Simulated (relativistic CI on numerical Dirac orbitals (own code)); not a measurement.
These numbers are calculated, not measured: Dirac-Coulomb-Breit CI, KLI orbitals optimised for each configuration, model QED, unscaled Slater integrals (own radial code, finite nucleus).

The strongest absorption lines from the ground level of an ion, among the configurations computed and to levels below about 2490 eV (vacuum wavelength in Å, gf): 6.7421 (0.73), 8.1918 (4.3), 8.2334 (1), 8.4313 (1.1), 20.721 (4), 21.802 (1.1), 22.130 (2), 22.985 (0.46).

Question: Which ion is it?
A. Mt⁷²⁺
B. Lv⁷⁷⁺
C. Lv⁷⁹⁺
D. No⁶⁵⁺

Answer: C. Lv⁷⁹⁺ has 37 electrons and the ground level 4s2 4p6 4d 2D_3/2; the strongest line goes to 4s2 4p5 4d2 2D°_3/2. The pattern of lines fixes the number of electrons, and along that sequence the line energies rise steadily with the charge (about as its square where n changes within one kind of shell, about linearly where n is kept but much faster in heavy ions where fine structure, which grows about as Z⁴, sets the gap, and irregularly where shells cross), which fixes Z. Configurations outside the model, such as inner-shell arrays, can give stronger lines. At this charge energies of transitions that change n are usually good to better than 1 %, and those within a shell (Δn = 0) to a few per cent.

LS names give the leading component of a level, which can be under half, so a name can repeat, a term be missing and a line seem to break the LS rules.

Cost: the calculation behind this took 1.2 s on one thread of Intel Xeon 6975P-C (Granite Rapids). The host was shared, so the time is rough.
